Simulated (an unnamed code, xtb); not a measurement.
# Ranking isomers of C4H4BrFO2

6 gas-phase structures of C4H4BrFO2, from a drawn sample of its isomers (lower ones may exist). Each was relaxed with GFN2-xTB; where two conformers were screened, the lower at r2SCAN-D4/def2-SVP is listed:

A. `F[C@@H]1OCC=C(Br)O1`, a singlet
B. `O=C(O)/C(F)=C/CBr`, a singlet
C. `O=C/C(Br)=C/OCF`, a singlet
D. `O=C/C(=C/Br)OCF`, a singlet
E. `O=CCO/C(F)=C\Br`, a singlet
F. `O=C(O)/C(=C\F)CBr`, a singlet

Make a reasoned guess at their ranking by r2SCAN-D4/def2-SVP single-point energy.

Calculated order at r2SCAN-D4/def2-SVP: B (0.0), F (1.5), A (19.5), C (26.7), D (31.6), E (38.0) kcal/mol.

Energies above the lowest of each column, in kcal/mol; the last columns are at B3LYP-D3(BJ)/def2-SVP geometries and were run for some of them only (a dash: not run or not comparable):

```csv
structure,GFN2-xTB,HF/STO-3G,r2SCAN-D4/def2-SVP,B3LYP-D3(BJ)/def2-SVP,CCSD(T)/def2-SVP + ΔMP2/def2-TZVPP
B,6.1,27.2,0.0,0.0,0.0
F,5.3,27.9,1.5,0.8,0.5
A,0.0,0.0,19.5,20.4,17.9
C,22.7,38.3,26.7,–,–
D,29.8,44.7,31.6,–,–
E,28.5,39.7,38.0,–,–
```

CCSD(T)/def2-SVP + ΔMP2/def2-TZVPP puts B lowest of those it was run on, with F within 1 kcal/mol; GFN2-xTB picks A, HF/STO-3G picks A. Flexible structures stand in one conformer each, not always the lowest. Frequencies (GFN2-xTB) were run for A, B, F alone. ΔMP2 is the change of the MP2 energy from the smaller to the larger basis.

Over these structures GFN2-xTB departs from r2SCAN-D4/def2-SVP by 6.9 kcal/mol on average once a common shift is removed. The r2SCAN-D4/def2-SVP energy: about 6.6 s on a shared host (unnamed code).

Hardware used for the timed runs behind this: 2 threads of Arm Neoverse N1. The machines were shared, and the unnamed code was a development build.
